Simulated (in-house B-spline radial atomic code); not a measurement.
The outermost shell (largest non-relativistic mean radius) with and without relativity; Dirac values are averaged over j. Computed with an all-electron radial atomic-structure program (B-spline basis): non-relativistic Hartree-Fock and Dirac-Hartree-Fock, averages of the configuration (point nuclei without relativity, finite nuclei with it).

For ions that NIST doesn't list, the configuration is carried over from the isoelectronic series.

```csv
ion,configuration,outermost shell,radius non-relativistic (bohr),radius Dirac (bohr),radius change (%),level non-relativistic (eV),level Dirac (eV),spin-orbit splitting (eV)
F6+,[He] 2s1,2s,0.77757,0.77655,-0.13099,-184.863,-185.08,-
At6+,[Xe] 4f14 5d10 6s1,6s,1.9451,1.7608,-9.4758,-76.846,-85.465,-
Lr6+,[Rn] 5f11,6p,1.4583,1.3574,-6.9232,-104.851,-113.58,24.63
Db6+,[Rn] 5f13,?,?,?,?,?,?,?
Sg6+,[Rn] 5f14,?,?,?,?,?,?,?
Hs6+,[Rn] 5f14 6d2,6d,1.6218,1.6504,1.763,-78.433,-75.524,2.658
Fl6+,[Rn] 5f14 6d6 7s2,7s,2.2478,1.8485,-17.765,-66.933,-83.074,-
```

Q: Fill in the row of Db6+.

A: outermost shell: 6p; radius non-relativistic (bohr): 1.4267; radius Dirac (bohr): 1.32; radius change (%): -7.478; level non-relativistic (eV): -107.157; level Dirac (eV): -117.1; spin-orbit splitting (eV): 27.663.

Q: Fill in the row of Sg6+.

A: outermost shell: 6p; radius non-relativistic (bohr): 1.4118; radius Dirac (bohr): 1.3022; radius change (%): -7.7593; level non-relativistic (eV): -108.276; level Dirac (eV): -118.87; spin-orbit splitting (eV): 29.3.

Run times: 14 timed runs behind this took 0.03 to 2.2 s of wall time each (median 0.23 s), on one thread (processor not recorded).
